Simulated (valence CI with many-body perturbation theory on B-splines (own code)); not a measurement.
**Ac⁸⁴⁺: electric-dipole lines**

Level of theory: relativistic CI+MBPT: three valence electrons over a frozen Dirac-Fock core [He], radial functions for each j: 11 s, 11 p, 9 d, 7 f, 5 g, 2 h, 1 i, with the one-electron correlation potential Σ1, the two-electron term Σ2, the three-electron term Σ3, Breit, model QED; selected CI, second order for the rest (own B-spline code, finite nucleus).

The last digits are not significant, and no measured levels were compared; by estimate large intervals hold to a few tenths of a per cent, small ones and those within an open d or f shell to about a per cent.

Lines 151 to 200 of 285 in falling wavelength, among levels below 180250 × 10³ cm⁻¹, chosen from the strongest by gf and those to the six lowest levels. Wavelengths and rates use the calculated energies. Electric multipoles are in the length gauge, E1 and E2 with the static RPA response of the core. Weak lines are less certain than strong ones. Lines between different terms over intervals too small for the method are left out, as are lines whose strength nearly cancels. The highest levels of a list are the least certain.

Levels are named by their leading jj configuration (3d3/2^4 stands for four electrons in 3d with j = 3/2), which in mixed levels can hold well under half, so a name can repeat and another be missing. Letters in brackets count levels of one name in rising energy.

```tsv
λ vac (nm)	Upper	Lower	A (s⁻¹)	S (a.u.) with core polarisation	S without
0.08669	(2s 2p1/2 3d3/2) J=5/2	(2s 2p1/2 2p3/2) J=5/2	5.27e+14	1.02e-03	1.02e-03
0.08665	(2s 2p1/2 3d3/2) J=3/2 [a]	(2s 2p1/2 2p3/2) J=3/2 [a]	2.86e+14	3.67e-04	3.67e-04
0.08658	(2s 2p3/2 3d3/2) J=5/2 [a]	(2s 2p3/2^2) J=5/2	3.10e+14	5.96e-04	5.96e-04
0.08657	(2s 2p1/2 3d3/2) J=3/2 [b]	(2s 2p1/2 2p3/2) J=5/2	1.28e+14	1.64e-04	1.64e-04
0.08653	(2s 2p3/2 3d3/2) J=3/2 [a]	(2s 2p3/2^2) J=5/2	5.40e+14	6.90e-04	6.90e-04
0.08647	(2s^2 3d3/2) J=3/2	(2s^2 2p3/2) J=3/2	5.85e+14	7.47e-04	7.47e-04
0.08643	(2s 2p1/2 3d3/2) J=5/2	(2s 2p1/2 2p3/2) J=3/2 [a]	3.42e+13	6.54e-05	6.54e-05
0.08631	(2s 2p1/2 3d3/2) J=3/2 [b]	(2s 2p1/2 2p3/2) J=3/2 [a]	2.61e+14	3.31e-04	3.31e-04
0.08628	(2s 2p1/2 3d3/2) J=1/2	(2s 2p1/2 2p3/2) J=3/2 [a]	7.49e+13	4.75e-05	4.75e-05
0.08590	(2s 2p1/2 3d5/2) J=5/2 [a]	(2s 2p1/2 2p3/2) J=3/2 [b]	3.51e+14	6.59e-04	6.59e-04
0.08586	(2s 2p3/2 3d5/2) J=5/2 [a]	(2s 2p3/2^2) J=3/2	4.38e+14	8.20e-04	8.21e-04
0.08577	(2s 2p3/2 3d5/2) J=3/2 [a]	(2s 2p3/2^2) J=3/2	1.16e+15	1.44e-03	1.44e-03
0.08577	(2s 2p3/2 3d5/2) J=3/2 [a]	(2s 2p3/2^2) J=1/2	9.67e+14	1.20e-03	1.20e-03
0.08577	(2p1/2 2p3/2 3d5/2) J=3/2 [b]	(2p1/2 2p3/2^2) J=1/2	3.25e+15	4.04e-03	4.05e-03
0.08573	(2p1/2 2p3/2 3d5/2) J=1/2	(2p1/2 2p3/2^2) J=1/2	3.44e+15	2.14e-03	2.14e-03
0.08568	(2p1/2 2p3/2 3p3/2) J=1/2 [a]	(2s 2p3/2^2) J=1/2	1.24e+15	7.68e-04	7.68e-04
0.08562	(2p1/2^2 3d5/2) J=5/2	(2p1/2^2 2p3/2) J=3/2	3.34e+15	6.21e-03	6.21e-03
0.08562	(2s 2p1/2 3d5/2) J=3/2	(2s 2p1/2 2p3/2) J=3/2 [b]	5.52e+14	6.84e-04	6.85e-04
0.08562	(2s 2p1/2 3d5/2) J=3/2	(2s 2p1/2 2p3/2) J=1/2	2.39e+15	2.96e-03	2.96e-03
0.08562	(2s 2p1/2 3d5/2) J=5/2 [b]	(2s 2p1/2 2p3/2) J=3/2 [b]	2.64e+15	4.91e-03	4.91e-03
0.08555	(2s 2p3/2 3d5/2) J=1/2	(2s 2p3/2^2) J=1/2	2.00e+15	1.24e-03	1.24e-03
0.08554	(2p1/2 2p3/2 3d5/2) J=5/2 [a]	(2p1/2 2p3/2^2) J=5/2	1.22e+15	2.25e-03	2.25e-03
0.08543	(2p1/2 2p3/2 3d5/2) J=5/2 [b]	(2p1/2 2p3/2^2) J=5/2	1.44e+15	2.66e-03	2.66e-03
0.08543	(2p1/2 2p3/2 3d5/2) J=3/2 [a]	(2p1/2 2p3/2^2) J=3/2	2.23e+15	2.74e-03	2.74e-03
0.08542	(2p1/2 2p3/2 3d5/2) J=5/2 [a]	(2p1/2 2p3/2^2) J=3/2	1.76e+15	3.25e-03	3.26e-03
0.08539	(2p1/2 2p3/2 3d5/2) J=7/2 [b]	(2p1/2 2p3/2^2) J=5/2	5.39e+15	1.32e-02	1.32e-02
0.08532	(2s 2p1/2 3d5/2) J=5/2 [a]	(2s 2p1/2 2p3/2) J=5/2	4.29e+13	7.89e-05	7.89e-05
0.08530	(2p1/2 2p3/2 3d5/2) J=5/2 [b]	(2p1/2 2p3/2^2) J=3/2	3.58e+15	6.58e-03	6.58e-03
0.08520	(2p1/2^2 3p3/2) J=3/2	(2s 2p1/2 2p3/2) J=1/2	1.93e+14	2.36e-04	2.36e-04
0.08518	(2s 2p1/2 3p3/2) J=5/2	(2s^2 2p3/2) J=3/2	2.50e+14	4.57e-04	4.57e-04
0.08512	(2s 2p3/2 3d5/2) J=5/2 [b]	(2s 2p3/2^2) J=3/2	4.70e+15	8.58e-03	8.59e-03
0.08511	(2s 2p1/2 3d5/2) J=7/2	(2s 2p1/2 2p3/2) J=5/2	3.40e+15	8.28e-03	8.28e-03
0.08511	(2s 2p3/2 3d5/2) J=3/2 [b]	(2s 2p3/2^2) J=3/2	1.03e+15	1.25e-03	1.25e-03
0.08511	(2s 2p3/2 3d5/2) J=3/2 [b]	(2s 2p3/2^2) J=1/2	2.30e+15	2.80e-03	2.80e-03
0.08506	(2s 2p1/2 3d5/2) J=5/2 [a]	(2s 2p1/2 2p3/2) J=3/2 [a]	3.04e+15	5.55e-03	5.55e-03
0.08504	(2s 2p1/2 3d5/2) J=3/2	(2s 2p1/2 2p3/2) J=5/2	2.71e+13	3.30e-05	3.30e-05
0.08503	(2s 2p1/2 3d5/2) J=5/2 [b]	(2s 2p1/2 2p3/2) J=5/2	4.74e+14	8.63e-04	8.63e-04
0.08502	(2s 2p3/2 3d5/2) J=5/2 [a]	(2s 2p3/2^2) J=5/2	2.51e+15	4.57e-03	4.57e-03
0.08498	(2s 2p3/2 3d5/2) J=7/2 [a]	(2s 2p3/2^2) J=5/2	4.31e+15	1.04e-02	1.05e-02
0.08492	(2s^2 3d5/2) J=5/2	(2s^2 2p3/2) J=3/2	3.21e+15	5.83e-03	5.83e-03
0.08479	(2s 2p1/2 3d5/2) J=3/2	(2s 2p1/2 2p3/2) J=3/2 [a]	1.78e+14	2.14e-04	2.14e-04
0.08478	(2s 2p1/2 3d5/2) J=5/2 [b]	(2s 2p1/2 2p3/2) J=3/2 [a]	2.57e+14	4.63e-04	4.63e-04
0.08474	(2p1/2 2p3/2 3p3/2) J=7/2	(2s 2p3/2^2) J=5/2	4.90e+14	1.18e-03	1.18e-03
0.08441	(2s 2p3/2 3d5/2) J=7/2 [b]	(2s 2p3/2^2) J=5/2	8.71e+14	2.07e-03	2.07e-03
0.08437	(2p1/2^2 3p3/2) J=3/2	(2s 2p1/2 2p3/2) J=3/2 [a]	1.65e+13	1.96e-05	1.96e-05
0.07527	(2s 2p1/2 3s) J=1/2 [a]	(2s 2p1/2^2) J=1/2	6.91e+13	2.91e-05	2.90e-05
0.07519	(2s 2p3/2 3s) J=3/2 [a]	(2s 2p1/2 2p3/2) J=1/2	1.10e+13	9.19e-06	9.18e-06
0.07512	(2s 2p1/2 3s) J=3/2	(2s 2p1/2^2) J=1/2	1.35e+14	1.13e-04	1.13e-04
0.07492	(2s 2p1/2 3s) J=1/2 [b]	(2s 2p1/2^2) J=1/2	3.59e+13	1.49e-05	1.49e-05
0.07491	(2s 2p3/2 3s) J=5/2	(2s 2p1/2 2p3/2) J=5/2	9.91e+13	1.23e-04	1.23e-04
```

Run time: the run behind this needed 1.9 min of wall time on one thread of Intel Xeon Platinum 8581C (Emerald Rapids). The host was shared, so the time is rough.
